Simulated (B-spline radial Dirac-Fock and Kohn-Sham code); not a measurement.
Model: Dirac-Fock densities. Program: a B-spline atomic structure program.

Q: This computed X-ray form factor belongs to an atom or ion in its tabulated ground configuration. Which?

```
sin θ/λ (Å⁻¹)      f₀
         0.45  11.915
          0.5  11.895
          0.8  11.735
          1.2  11.422
          1.4  11.229
          1.6  11.015
          2.5   9.884
            3   9.209
            6   5.869
```

A: Es⁸⁷⁺, with 12 electrons in [Ne] 3s2. f₀ tends to the number of electrons as s goes to zero, which the first rows give only roughly, and the rate of fall reflects the nuclear charge, 99.

Q: This computed X-ray form factor belongs to an atom or ion in its tabulated ground configuration. Which?

```tsv
sin θ/λ (Å⁻¹)	f₀
0.04	3.000
0.09	2.999
0.12	2.999
0.15	2.998
0.31	2.992
0.83	2.942
1.74	2.764
2.84	2.461
5.95	1.726
```

A: Pm⁵⁸⁺, with 3 electrons in [He] 2s1. f₀ tends to the number of electrons as s goes to zero, which the first rows give only roughly, and the rate of fall reflects the nuclear charge, 61.

Q: This computed X-ray form factor belongs to an atom or ion in its tabulated ground configuration. Which?

```
sin θ/λ (Å⁻¹)      f₀
          0.4  56.466
          0.5  50.637
            1  31.312
          1.6  19.442
          1.8  17.278
            3  10.881
            4   7.311
            5   5.444
            6   4.571
```

A: Po¹⁰⁺, with 74 electrons in [Xe] 4f14 5d6. f₀ tends to the number of electrons as s goes to zero, which the first rows give only roughly, and the rate of fall reflects the nuclear charge, 84.

Q: This computed X-ray form factor belongs to an atom or ion in its tabulated ground configuration. Which?

| sin θ/λ (Å⁻¹) | f₀ |
| --- | --- |
| 0.1 | 74.211 |
| 0.45 | 61.805 |
| 0.8 | 45.884 |
| 1.1 | 36.071 |
| 1.4 | 29.222 |
| 2.5 | 15.668 |
| 3 | 13.331 |
| 4 | 10.089 |
| 6 | 5.775 |

A: Es²⁴⁺, with 75 electrons in [Xe] 4f14 5d7. f₀ tends to the number of electrons as s goes to zero, which the first rows give only roughly, and the rate of fall reflects the nuclear charge, 99.

Q: This computed X-ray form factor belongs to an atom or ion in its tabulated ground configuration. Which?

```csv
sin θ/λ (Å⁻¹),f₀
0.05,53.894
0.15,53.059
0.2,52.345
0.4,47.831
0.45,46.381
1.1,26.430
1.2,24.196
1.4,20.664
3.5,8.083
```

A: Hg²⁶⁺, with 54 electrons in [Kr] 4d10 4f8. f₀ tends to the number of electrons as s goes to zero, which the first rows give only roughly, and the rate of fall reflects the nuclear charge, 80.
